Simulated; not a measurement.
Am V, configuration [Rn] 5f5 (the NIST ground configuration).

Calculated with a radial shooting solver on a logarithmic mesh with Libxc functionals: Dirac Kohn-Sham, PBE, spin-unpolarised, spherical densities, point nucleus; open shells fill j = l - 1/2 first.

Energy parts (hartree):
part                       energy
total                 -30518.2167
kinetic                38178.2315
electron-nucleus      -79371.0710
Hartree                11181.6915
exchange-correlation    -507.0687

Orbitals (lengths in bohr, moments of r in powers of bohr):
orbital  occ.  eigenvalue (hartree)      <r^2>
1s1/2       2             -4607.646  0.0002382
2s1/2       2             -872.3556   0.003492
2p1/2       2             -841.7577   0.002391
2p3/2       4             -676.4247   0.003553
3s1/2       2             -223.6499    0.02262
3p1/2       2             -209.8060    0.02027
3p3/2       4             -171.3842    0.02636
3d3/2       4             -149.8746    0.01969
3d5/2       6             -142.2315    0.02130
4s1/2       2             -59.22773     0.1042
4p1/2       2             -52.94348     0.1036
4p3/2       4             -42.76257     0.1304
4d3/2       4             -32.88432     0.1286
4d5/2       6             -31.03405     0.1370
4f5/2       6             -18.03450     0.1282
4f7/2       8             -17.53896     0.1322
5s1/2       2             -14.55071     0.4383
5p1/2       2             -12.05427     0.4728
5p3/2       4              -9.54587     0.5945
5d3/2       4              -5.90511     0.7363
5d5/2       6              -5.52938     0.7868
6s1/2       2              -3.36767      2.039
6p1/2       2              -2.61008      2.476
6p3/2       4              -2.16164      3.197
5f5/2       5              -1.64679      1.653
5f7/2       0              -1.59638      1.728

The highest occupied level is 5f5/2 at -44.811 eV. Summed over all electrons, <r^2> = 46.47 bohr^2, which gives a Langevin (diamagnetic) susceptibility term of -36.8 x 10^-6 cm^3/mol. The density falls to 0.001 e/bohr^3 at r = 3.33 bohr. For comparison, the ionisation energy in NIST's Atomic Spectra Database is 50 eV (theoretical). In exact Kohn-Sham theory the highest level is minus the ionisation energy, but local and semilocal functionals leave it too shallow, through self-interaction and a potential that decays too fast; potentials with the right tail come closer.

Beside tabulated values, note that spin-unpolarised runs miss the spin-polarisation part of the exchange energy of open shells.

The run behind this took 0.28 s of wall time on one thread (processor not recorded).
